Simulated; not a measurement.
`CC(C)(C)[NH][InH2]` + `OBF` → `FB[O][InH2]` + `CC(C)(C)N`  (ligand exchange at the In–N bond)

Gas-phase electronic energies from the program, PBE0-D4/def2-TZVP geometries. CBS: MP2 limit from def2 TZ/QZ plus the TZ coupled-cluster correction, frozen cores. This one scheme is used for every species. Functionals use def2-TZVPP. B3LYP here is the variant with VWN-RPA as its local correlation; programs differ in this. HSE06 is defined as in plane-wave codes. Elements past krypton have def2 core potentials. For In outer-core shells are correlated without core-valence functions, which leaves a few kJ/mol of doubt a bond. Each species was taken in one conformer, which may not be the lowest.

```csv
level,ΔE (kJ/mol),difference from CCSD(T)/CBS
LDA (SPW92),-28.2,10.2
revPBE-D4,-34.8,3.6
BLYP-D4,-36.1,2.3
r2SCAN-D4,-44.5,-6.1
B97M-V,-45.5,-7.1
PBE0-D4,-37.6,0.8
B3LYP-D4,-38.5,-0.1
r2SCANh-D4,-44.1,-5.7
r2SCAN0-D4,-43.5,-5.1
HSE06-D4,-37.4,1.0
CAM-B3LYP-D4,-41.5,-3.1
ωB97X-V,-45.0,-6.6
ωB97M-V,-43.4,-5.0
B2PLYP,-42.4,-4.0
PBE-QIDH,-39.3,-0.9
PBE,-40.8,-2.4
revPBE,-44.5,-6.1
BLYP,-45.9,-7.5
r2SCAN,-46.2,-7.8
PBE0,-42.4,-4.0
B3LYP,-46.6,-8.2
r2SCANh,-46.0,-7.6
r2SCAN0,-45.6,-7.2
HSE06,-42.1,-3.7
BHLYP,-49.3,-10.9
CAM-B3LYP,-46.7,-8.3
LC-ωPBE,-46.0,-7.6
RPA@PBE/def2-TZVPP,-38.3,0.1
HF/def2-SVP,-56.5,-18.1
CCSD/def2-SVP,-44.2,-5.8
CCSD(T)/def2-SVP,-41.2,-2.8
HF/def2-TZVPP,-55.6,-17.2
MP2/def2-TZVPP,-32.9,5.5
SCS-MP2/def2-TZVPP,-38.8,-0.4
CCSD/def2-TZVPP,-39.7,-1.3
CCSD(T)/def2-TZVPP,-37.0,1.4
MP2/def2-QZVPP,-34.2,4.2
SCS-MP2/def2-QZVPP,-39.9,-1.5
HF/CBS(def2),-57.0,-18.6
CCSD/CBS(def2),-41.1,-2.7
CCSD(T)/CBS,-38.4,0
```

Largest T1 diagnostic among the species: 0.016.

The D4 term adds +8.1 kJ/mol with B3LYP and +4.8 kJ/mol with PBE0; it sums over pairs of atoms, weighted by their polarisabilities, and B3LYP, whose exchange is more repulsive, gets the larger term. From BLYP to BHLYP (50 % exact exchange), in def2-TZVPP and without D4, ΔE moves by −3.4 kJ/mol.

CCSD(T)/CBS has its own doubt, a few kJ/mol and more with outer-core shells, so smaller differences from it don't rank the levels.

Wall-clock times of runs on species here (5 to 18 atoms): revPBE-D4/def2-TZVPP single point (4 runs), 1.4 to 3.9 s each on 2 to 4 threads, plus one NVIDIA H100 GPU for one of the runs; CAM-B3LYP-D4/def2-TZVPP single point (4 runs), 2 to 7 s each on 2 to 4 threads, plus one NVIDIA H100 GPU for one of the runs; B97M-V/def2-TZVPP single point (4 runs), 4.5 to 19 s each on 2 to 4 threads, plus one NVIDIA H100 GPU for one of the runs; PBE0-D4/def2-TZVP vibrational analysis (3 runs), 33 s to 5.1 min each on 2 to 4 threads. The processor was Arm Neoverse N1 (where recorded). Some hosts and some GPUs were shared, and the program was a development build.
